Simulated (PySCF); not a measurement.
**What settings do to a single point of [Pb(CCH)3]+**

The sound run of [Pb(CCH)3]+ (singlet) uses PySCF 2.14.0, RKS TPSS, Pb def2-SVP with ECP60, C def2-SVP, H def2-SVP; non-relativistic Hamiltonian with scalar-relativistic core potentials where named; density fitting; no spin-orbit coupling, grid (50, 194), threshold 1e-8 Eh and 55 cycles, at the relaxed geometry:

```xyz
10

Pb    0.7230    0.0000    0.0000
C    -0.3159    0.0000    1.8191
C    -0.9002    0.0000    2.8946
H    -1.4190    0.0000    3.8441
C    -0.3159    0.0000   -1.8191
C    -0.9002    0.0000   -2.8946
H    -1.4190    0.0000   -3.8441
C     2.8183    0.0000    0.0000
C     4.0424    0.0000    0.0000
H     5.1243    0.0000    0.0000
```

There Pb1 has a Mulliken charge of 0.93 e and the dipole about the centre of mass is 0.07 D. Each run below changes one thing and starts from free metal ions and neutral atoms unless it says otherwise; with 55 cycles, smearing, a level shift and second-order steps follow where DIIS fails, and their cycles count. Energy shifts count from the sound run.

```tsv
change	outcome	cycles	energy shift (eV)	largest force component (eV/Å)	charge on Pb1 (e)	dipole about the centre of mass (D)
cycle limit 3	not converged	3	–	–	–	–
spin (2S) set to 1, limit 59 cycles	refused	–	–	–	–	–
```

Question: One further run converged with energy shift (eV) 0.89, largest force component (eV/Å) 3.57, charge on Pb1 (e) 1.04, dipole about the centre of mass (D) 0.08. Which change was it?
A. all coordinates × 1.05
B. grid (30, 86)
C. threshold 1e-06

Answer: A.

Question: And the other changes listed?

Answer: 
```csv
change,outcome,cycles,energy shift (eV),largest force component (eV/Å),charge on Pb1 (e),dipole about the centre of mass (D)
"grid (30, 86)",converged,12,0.24,0.09,0.93,0.07
threshold 1e-06,converged,10,0.0000,0.02,0.93,0.07
```

Forces carry noise of the integration grid, about 0.01 to 0.03 eV/Å.

No frequency check is given that shows the relaxed geometry to be a minimum.

Cost: 6 of the runs behind this (PySCF; inputs of 10 atoms; 1 unconverged or failed) lasted 2.4 s to 2.8 min of wall time each (median 9.1 s), on 2 threads of Arm Neoverse V1. The hosts were shared, so the times are rough.
